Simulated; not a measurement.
**Match the barriers**

Saddle point of CH7ClOSi, singlet (CH₅ClSi ([CH3][SiH2][Cl]) + H₂O → CH₆OSi ([CH3][SiH2][OH]) + HCl; bonds formed: Si1–O7, Cl2–H6; bonds broken: Si1–Cl2, H6–O7), PBE0-D4/def2-TZVP structure:

```csv
atom,x (Å),y (Å),z (Å)
Si1,-0.2880,-0.0531,-0.5047
Cl2,2.0144,0.3775,-0.8135
H3,-0.3504,-0.3652,-1.9519
H4,-1.7451,0.2869,-0.2543
C5,0.0212,-1.3963,0.7412
H6,0.8708,1.9813,-0.2003
O7,-0.0395,1.7520,0.1056
H8,0.8678,-2.0197,0.4564
H9,-0.8779,-2.0065,0.8584
H10,0.2483,-0.9425,1.7100
H11,-0.7217,2.3858,-0.1468
```

Basis: def2-TZVPP, with def2-QZVPP for the basis limit; cores frozen in the correlated methods. Extrapolation: Hartree–Fock as exp(−7.88 √X), correlation as X^−2.97. Four methods, as single points on the PBE0-D4 structures, gave these electronic barriers from the start structure: 21.31, 22.79, 24.32, 31.05 kcal/mol.

Problem. The methods were, in alphabetical order, BLYP-D4, CCSD(T), HF, r2SCAN-D4. Which gave which? (A judgement: the text doesn't fix the answer.)

Solution. Computed: r2SCAN-D4 21.31; BLYP-D4 22.79; CCSD(T) 24.32; HF 31.05 kcal/mol. For comparison, CCSD(T) at an estimated basis limit (MP2 extrapolated from triple and quadruple zeta, plus CCSD(T) − MP2 in triple zeta) gives 23.64 kcal/mol.

No T1 diagnostic of these runs exceeds 0.010.

The step is the kind of ligand exchange by which a precursor binds to a hydroxyl group, or is hydrolysed, in atomic layer deposition of oxides.

Labels in which every atom is bracketed show which atoms are joined, not bond orders.

For scale, one of the runs: CCSD(T)/def2-TZVPP, 244 basis functions, launched by `dft run in.yaml --threads 4 --pin off --events-out ev --progress --plain --max-ram 9574MiB`. Time: 2.1 min of wall clock on 4 CPU threads of an Arm Neoverse V1; the host was shared. Peak host memory: 4.7 GiB.
